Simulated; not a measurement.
Values are calculated unless marked as measured or tabulated.
The table gives one normalised radial function P(r) = r R(r) (large component) of At+ in [Hg] 6p4 (r in bohr). Code: a radial shooting solver on a logarithmic mesh with Libxc functionals. Model: Dirac Kohn-Sham, revPBE, spin-unpolarised, spherical densities, finite nucleus; open shells fill j = l - 1/2 first; Fermi nuclear charge, rms radius 5.5391 fm.

r           P
0.003003   0.0163
0.003524   0.0194
0.004135   0.0233
0.004891   0.0281
0.00574    0.0337
0.006736   0.0404
0.007905   0.0482
0.009351   0.0578
0.01097    0.0681
0.01288    0.0794
0.01511    0.0913
0.01788    0.1036
0.02098    0.1138
0.02462    0.1209
0.02889    0.1227
0.03417    0.1158
0.0401     0.0983
0.04706    0.0680
0.05567    0.0222
0.06533   -0.0320
0.07667   -0.0899
0.08997   -0.1403
0.1064    -0.1698
0.1249    -0.1611
0.1466    -0.1081
0.172     -0.0148
0.2035     0.1044
0.2388     0.2021
0.2802     0.2447
0.3315     0.1999
0.389      0.0718
0.4565    -0.1056
0.5357    -0.2741
0.6336    -0.3724
0.7436    -0.3459
0.8726    -0.1955
1.024      0.0450
1.211      0.3285
1.422      0.5623
1.668      0.7142
1.958      0.7649
2.316      0.7155
2.718      0.5965
3.189      0.4439
3.772      0.2876
4.427      0.1687
5.195      0.0869
6.097      0.0383
7.212      0.0132
8.463      0.0039
9.932      0.0009
11.65      0.0001
13.79      0.0000
16.18      0.0000

Which n and l does it have? It may be an empty orbital.

Answer. n = 6, l = 1: the number of nodes gives n - l - 1 = 4, the rise at small r points to l (for j = l - 1/2 the large component starts outside the nucleus as r^gamma with gamma = sqrt(l^2 - (Z/c)^2) = 0.78 and the r^(l+1) term takes over further out; the orbital of l - 1 with the same j starts with the same power, but with a larger coefficient, and does not steepen), and the extent must fit the shell. The curve is that of 6p1/2; the two j differ most near the nucleus, where j = l - 1/2 has the larger amplitude, and in heavy atoms j = l - 1/2 is also the more compact. 6p1/2: eigenvalue -16.558 eV, 4 radial nodes at r = 0.0596, 0.176, 0.416, 0.996 bohr, <r> = 2.28 bohr, 90 % of the charge inside 3.34 bohr.

The run behind this took 0.23 s of wall time on one thread of Arm Neoverse N1. The host was shared with other jobs, which can slow a run.
